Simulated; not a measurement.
H3GeNO, SMILES `[NH2][Ge][OH]` (charge 0, multiplicity 3).

Z-matrix (Å, degrees):
```
Ge
O 1 1.8173
H 2 0.9647 1 110.58
N 1 1.9014 2 114.14 3 -97.09
H 4 1.0155 1 112.66 2 -114.29
H 4 1.0156 5 108.41 1 125.18
```
Charge 0, spin multiplicity 3.

### Question
Give the CASSCF energy and the corrected energy for frozen-core SC-NEVPT2@CASSCF(2e,2o)/cc-pVTZ // B3LYP-D3(BJ)/def2-TZVP.

### Answer

```
Quantity                     Value
-------------------  -------------
CASSCF energy        -2206.4758 Ha
corrected energy     -2207.0929 Ha
```
